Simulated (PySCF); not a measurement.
Two species compared at the same levels of theory.

First species: C3H7N3Si.
Atom-mapped SMILES: `[CH3:1][n:2]1[cH:3][n:4][n:5][c:6]1[SiH3:7]` (hydrogens: H8, H9, H10 on C1; H11 on C3; H12, H13, H14 on Si7)

Structure used (GFN2-xTB), in Å, numbered top down from 1:
```xyz
14
C3H7N3Si angstrom
C     -1.0444   -1.2279    0.3702
N     -0.7489    0.1406    0.0637
C     -1.6158    1.1847    0.0029
N     -0.9843    2.2868   -0.2725
N      0.3140    1.9874   -0.3954
C      0.4727    0.7039   -0.1947
Si     2.1238   -0.1748   -0.2655
H     -0.9263   -1.4167    1.4406
H     -2.0725   -1.4502    0.0844
H     -0.3673   -1.8819   -0.1784
H     -2.6715    1.0954    0.1588
H      3.1640    0.8123   -0.4965
H      2.0567   -1.1694   -1.3450
H      2.2992   -0.8909    1.0052
```

Second species: C3H7N3Si.
SMILES: `Cc1ncnn1[SiH3]`

Levels: CAM-B3LYP/def2-SVPD for dipole moment, HOMO energy, LUMO energy, HOMO–LUMO gap, static isotropic polarisability and electronic spatial extent ⟨r²⟩ about the centre of nuclear charge; TDDFT CAM-B3LYP/def2-SVPD for lowest singlet excitation; TDA CAM-B3LYP/def2-SVPD for lowest triplet excitation (Tamm–Dancoff); GFN2-xTB for rotational constant A and rotational constant C. Geometries: GFN2-xTB. All species are isolated and taken at one optimised geometry, non-relativistic unless stated; the electronic structure was computed with PySCF and density fitting.

```json
{"property": "dipole moment", "column X": "3.15 D", "column Y": "5.79 D"}
{"property": "HOMO energy", "column X": "-8.85 eV", "column Y": "-8.59 eV"}
{"property": "LUMO energy", "column X": "0.85 eV", "column Y": "0.80 eV"}
{"property": "HOMO–LUMO gap", "column X": "9.70 eV", "column Y": "9.39 eV"}
{"property": "lowest singlet excitation", "column X": "6.30 eV", "column Y": "5.57 eV"}
{"property": "lowest triplet excitation (Tamm–Dancoff)", "column X": "4.72 eV", "column Y": "4.83 eV"}
{"property": "static isotropic polarisability", "column X": "77.3 au", "column Y": "79.5 au"}
{"property": "electronic spatial extent ⟨r²⟩ about the centre of nuclear charge", "column X": "873 bohr²", "column Y": "905 bohr²"}
{"property": "rotational constant A", "column X": "3.600 GHz", "column Y": "3.624 GHz"}
{"property": "rotational constant C", "column X": "1.376 GHz", "column Y": "1.318 GHz"}
```

Problem. Which column belongs to which species?

Solution. Column X is the second species and column Y the first. The first has 14 atoms and 60 electrons, the second 14 and 60.

Problem. How does each property change from the first species to the second?

Solution. dipole moment -2.64 D; HOMO energy -0.26 eV; LUMO energy +0.05 eV; HOMO–LUMO gap +0.31 eV; lowest singlet excitation +0.73 eV; lowest triplet excitation (Tamm–Dancoff) -0.11 eV; static isotropic polarisability -2.2 au; electronic spatial extent ⟨r²⟩ about the centre of nuclear charge -32 bohr²; rotational constant A -0.024 GHz; rotational constant C +0.058 GHz.

On the first: The polarisability is 11.79 Å³ as a volume (1 au = 0.148185 Å³), or 1.33 au for each of the 60 electrons. S1 lies 3.82 eV below the HOMO–LUMO gap; its leading configuration is HOMO→LUMO+1, weight 0.79.

On the second: S1 lies 3.40 eV below the HOMO–LUMO gap. The polarisability is 11.46 Å³ as a volume (1 au = 0.148185 Å³), or 1.29 au for each of the 60 electrons.

Cost: of two timed runs behind this (TDDFT CAM-B3LYP/def2-SVPD; inputs of 14 atoms), the shorter needed 31 s of wall time and the longer 38 s, on one thread (processor not recorded).
